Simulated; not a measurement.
Isolated molecules relaxed with PBE0-D4/def2-TZVP; ΔE leaves out vibrations. CCSD(T)/CBS is the MP2 limit (def2-TZVPP, def2-QZVPP) plus CCSD(T) − MP2 in def2-TZVPP, frozen cores. Functionals use def2-TZVPP. HSE06 is defined as in plane-wave codes. For Ga outer-core shells are correlated without core-valence functions, which leaves a few kJ/mol of doubt a bond. Scalar relativity is left out up to krypton. Each species was taken in one conformer, which may not be the lowest.

Reaction (redistribution): `N[B]([SiH3])[GaH2]` + `BCC(C)C` → `C[CH](C)[GaH2]` + `BCB(N)[SiH3]`

```csv
level,ΔE (kJ/mol)
PBE0-D4,-42.3
BHLYP-D4,-41.1
B2PLYP,-43.4
HSE06,-41.4
LC-ωPBE,-42.6
MP2/def2-SVP,-45.4
CCSD/def2-SVP,-37.5
HF/CBS(def2),-35.3
```

(1) What does CCSD(T)/CBS give? (Estimate.)

(2) What do rigid-rotor, harmonic-oscillator terms from PBE0-D4/def2-TZVP frequencies (298.15 K, 1 bar) make of the CCSD(T)/CBS value? (Estimate.)

Largest T1 diagnostic among the species: 0.014.

Answers

(1) Computed: -43.3 kJ/mol. The listed levels differ from it by 1.0, 2.2, -0.1, 1.9, 0.7, -2.1, 5.8, 8.0 kJ/mol.

(2) The calculation gave: ΔZPE = -1.7 kJ/mol, ΔH = -44.7 kJ/mol, ΔS = 7 J/(mol·K), ΔG = -46.8 kJ/mol. Modes under 50 cm⁻¹ make the entropy rough.

Leaving LDA and LC-ωPBE aside and taking each functional with its dispersion term where it has one, the values, not all of them listed here, spread over 6.1 kJ/mol, from r2SCAN-D4 to ωB97X-V. At CCSD(T), def2-SVP lies +4.9 kJ/mol from the extrapolated value and def2-TZVPP +1.7 kJ/mol.

CCSD(T)/CBS has its own doubt, a few kJ/mol and more with outer-core shells, so smaller differences from it don't rank the levels.

Wall-clock times of runs on species here (11 to 16 atoms): LC-wPBE/def2-TZVPP single point (4 runs), 2.2 to 3.4 s each; BHLYP-D4/def2-TZVPP single point (4 runs), 2.5 to 3.9 s each; CCSD(T)/def2-SVP single point (4 runs), 4.1 to 11 s each; wB97X-V/def2-TZVPP single point (4 runs), 5.5 to 10 s each; PBE0-D4/def2-TZVP relaxation (4 runs), 31 s to 1.8 min each; CCSD(T)/def2-TZVPP single point (4 runs), 1.9 to 16 min each. They ran on 4 threads of various Arm Neoverse and Intel Xeon processors. The hosts were shared, and the program was a development build.
